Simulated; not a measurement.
A set of 12 reactions (group exchange), with CCSD(T)/CBS values in kJ/mol:

```tsv
reaction	ΔE
`Cl[SiH2]C[SiH2]Cl` + `CC(F)CF` → `C[SiH2]C[SiH2]Cl` + `FCC(F)Cl`	127.9
`O=CCBr` + BH₃ → `BCBr` + `C=O`	-38.9
`CBC(C)=O` + `BC#C` → `C#CBBC` + `CC=O`	7.7
`C[CH2][Sn][NH2]` + `C=CF` → `[NH2][Sn][F]` + `C=CCC`	-191.3
`FC(F)CC(F)F` + `FCOCF` → `FCOC(F)C(F)F` + `CC(F)F`	-2.1
`BO[C](=C)[GeH3]` + `ClBCl` → `Cl[B](Cl)[GeH3]` + `BOC=C`	-11.4
`OB(O)[SiH3]` + CH₄ → `CB(O)[SiH3]` + H₂O	119.4
`N#C[Si](Cl)(Cl)C#N` + `C=CCCl` → `N#C[Si](Cl)(Cl)Cl` + `C=CCC#N`	-124.2
`N[SiH2]I` + `C[SeH]` → `N[SiH2]C[SeH]` + HI	91.5
`OBN[SiH3]` + `C=NCS` → `OB/C=N/CS` + `N[SiH3]`	106.5
`BC#CBO` + `C1[SiH2][SiH2]1` → `OB[SiH]1C[SiH2]1` + `BC#C`	61.3
`O=CB(F)F` + `COCF` → `O=CCOCF` + `FBF`	-11.1
```

Gas-phase electronic energies from the program, PBE0-D4/def2-TZVP geometries. CCSD(T)/CBS is the MP2 limit (def2-TZVPP, def2-QZVPP) plus CCSD(T) − MP2 in def2-TZVPP, frozen cores. This one scheme is used for every species. Functionals use def2-TZVPP. B3LYP here is the variant with VWN-RPA as its local correlation; programs differ in this. def2 core potentials past Kr. For Br, Ge, I, Se, Sn outer-core shells are correlated without core-valence functions, which leaves a few kJ/mol of doubt a bond. Scalar relativity is left out up to krypton. Each species was taken in one conformer, which may not be the lowest. Close contacts that the SMILES don't draw, and that count in the energies: Br···B 2.32 Å in `BCBr`.

Question: Give the mean, mean absolute and largest difference (level minus CCSD(T)/CBS, kJ/mol) for: PBE-D4, r2SCAN-D4, B2PLYP, PBE, r2SCAN, PBE0, B3LYP, HF/def2-TZVPP, CCSD(T)/def2-TZVPP, HF/def2-QZVPP, MP2/def2-QZVPP, SCS-MP2/def2-QZVPP, HF/CBS(def2), CCSD/CBS(def2). (Best estimate.)

Answer: Computed: 
```tsv
level	mean	mean absolute	largest
PBE-D4	-2.0	4.0	-12.7
r2SCAN-D4	-0.4	3.6	6.8
B2PLYP	2.1	2.7	10.2
PBE	-1.5	4.8	-12.1
r2SCAN	-0.2	3.8	7.6
PBE0	-1.0	4.3	-7.6
B3LYP	2.2	4.4	11.7
HF/def2-TZVPP	6.3	9.5	25.0
CCSD(T)/def2-TZVPP	1.0	2.6	10.5
HF/def2-QZVPP	6.1	9.9	25.1
MP2/def2-QZVPP	0.6	2.5	-4.6
SCS-MP2/def2-QZVPP	2.1	2.9	5.2
HF/CBS(def2)	6.1	9.9	25.1
CCSD/CBS(def2)	0.4	1.8	3.6
```

The largest T1 diagnostic in the set is 0.017, for `[NH2][Sn][F]` (customary mark 0.02).

CCSD(T)/CBS is a level of theory with its own doubt, and the functionals carry their triple-zeta basis error, so these figures describe this set and don't rank the functionals.

Wall-clock times of runs on species here (2 to 14 atoms): PBE-D4/def2-TZVPP single point (47 runs), 0.25 to 12 s each on 2 to 4 threads, plus one NVIDIA H100 GPU for 2 of the runs; r2SCAN-D4/def2-TZVPP single point (47 runs), 0.45 to 14 s each on 2 to 4 threads, plus one NVIDIA H100 GPU for 2 of the runs; PBE0-D4/def2-TZVP relaxation (47 runs), 0.8 s to 2.5 min each on 2 to 4 threads, plus one NVIDIA H100 GPU for 3 of the runs; PBE0-D4/def2-TZVP vibrational analysis (37 runs), 0.8 s to 7.4 min each on 2 to 4 threads, plus one NVIDIA H100 GPU for one of the runs. They ran on various AMD EPYC, Arm Neoverse and Intel Xeon processors (where recorded). Some hosts and some GPUs were shared, so the times are rough. The program was a development build.
